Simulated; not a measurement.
Consider the ligand exchange at a Ge–C bond: `N[CH]([SiH3])[GeH3]` + `F[SiH](F)S` → `F[SiH](F)[S][GeH3]` + `NC[SiH3]`.

Computed with an electronic-structure code on PBE0-D4/def2-TZVP structures; ΔE is electronic, products minus reactants. CCSD(T)/CBS is the MP2 limit (def2-TZVPP, def2-QZVPP) plus CCSD(T) − MP2 in def2-TZVPP, frozen cores. Functionals use def2-TZVPP. B3LYP here is the variant with VWN-RPA as its local correlation; programs differ in this. For Ge outer-core shells are correlated without core-valence functions, which leaves a few kJ/mol of doubt a bond. Scalar relativity is left out up to krypton. One conformer a species, not always the lowest.

(1) Is it downhill or uphill in electronic energy at CCSD(T)/CBS, and by how much? (Best estimate.)

(2) What do these levels give: PBE-D4, B3LYP-D4, B2PLYP, PBE, r2SCAN, PBE0, B3LYP, SCS-MP2/def2-TZVPP, CCSD/def2-TZVPP, CCSD(T)/def2-TZVPP, HF/def2-QZVPP, MP2/def2-QZVPP? (Best estimate.)

Largest T1 diagnostic among the species: 0.012.

Results:

(1) The program gave: Downhill: ΔE = -64.9 kJ/mol.

(2) The program gave: PBE-D4 -69.3, B3LYP-D4 -71.7, B2PLYP -70.8, PBE -70.5, r2SCAN -72.3, PBE0 -72.8, B3LYP -73.4, SCS-MP2/def2-TZVPP -67.2, CCSD/def2-TZVPP -65.4, CCSD(T)/def2-TZVPP -64.1, HF/def2-QZVPP -82.3, MP2/def2-QZVPP -66.2 kJ/mol.

In def2-TZVPP, CCSD(T) changes the Hartree–Fock value by +17.7 kJ/mol (the triples alone add +1.3 kJ/mol) and MP2 changes it by +16.2 kJ/mol.

Wall-clock times of runs on species here (6 to 13 atoms): PBE-D4/def2-TZVPP single point (4 runs), 1.8 to 3.2 s each; B3LYP-D4/def2-TZVPP single point (4 runs), 3.2 to 6.5 s each; PBE0-D4/def2-TZVP relaxation (4 runs), 18 to 47 s each; CCSD(T)/def2-TZVPP single point (4 runs), 34 s to 2.9 min each. They ran on 2 to 4 threads of various Arm Neoverse and Intel Xeon processors (where recorded). Some hosts were shared, so the times are rough. The program was a development build.
